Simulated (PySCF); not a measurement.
Spectrum to structure. Method: TDDFT CAM-B3LYP/def2-SVPD, vertical, gas phase, core orbitals frozen in the response in PySCF. Geometries: GFN2-xTB, one conformer each.

```
state  λ (nm)       f
   S1   209.0   0.015
   S2   196.6  0.0088
   S3   180.2   0.018
   S4   179.3   0.015
   S5   174.6  0.0078
   S6   172.1  0.0072
   S7   171.3   0.014
   S8   170.0   0.037
```

Triplets computed (Tamm–Dancoff): 5.73, 6.04, 6.72 eV.

Orbital energies (eV): HOMO-3 -11.15, HOMO-2 -11.11, HOMO-1 -8.44, HOMO -7.75, LUMO 1.13, LUMO+1 1.58, LUMO+2 1.97.

Question: Which structure fits?
A. `C1[C@H]([Si@H](C)[SiH2]C1)Cl`
B. `CCN(C)N[SiH3]`
C. `CP(N)CCC#N`
D. `[SiH]1(C(=C)C)N[SiH2]N1`

Answer: B. Its S1 lies at 5.93 eV; the nearest of the others has S1 at 6.34 eV. S1 is HOMO→LUMO (83%). Löwdin shares by element: HOMO nitrogen 66%, carbon 15% or more (atoms not listed hold the other 19%); LUMO silicon 29%, hydrogen 17% or more, carbon 10% or more (atoms not listed hold the other 45%). At the same level the other candidates give, for their lowest levels:
- `C[Si@@H]1[SiH2]CC[C@H]1Cl`: 196 nm (f 0.004); 184 nm (f 0.074); 179 nm (f 0.021); 172 nm (f 0.002); 168 nm (f 0.032); T1 5.76 eV; HOMO -8.78, LUMO 0.83 eV
- `C=C(C)[SiH]1N[SiH2]N1`: 225 nm (f 0.029); 218 nm (f 0.000); 190 nm (f 0.000); 184 nm (f 0.001); 183 nm (f 0.339); T1 4.27 eV; HOMO -8.33, LUMO 0.45 eV
- `CP(N)CCC#N`: 228 nm (f 0.026); 205 nm (f 0.088); 197 nm (f 0.066); 177 nm (f 0.105); 173 nm (f 0.112); T1 4.62 eV; HOMO -7.73, LUMO 0.90 eV

Shape of the structure used: `[CH3:1][CH2:2][N:3]([CH3:4])[NH:5][SiH3:6]`: C1–C2–N3–C4 173°, C2–N3–N5–Si6 -70°.

Cost: 4 timed runs behind this (TDDFT CAM-B3LYP/def2-SVPD; inputs of 16 to 18 atoms) took 38 s to 2.1 min of wall time each, on one thread of various AMD EPYC and Intel Xeon processors (where recorded). Some hosts were shared with other jobs, which can slow a run.
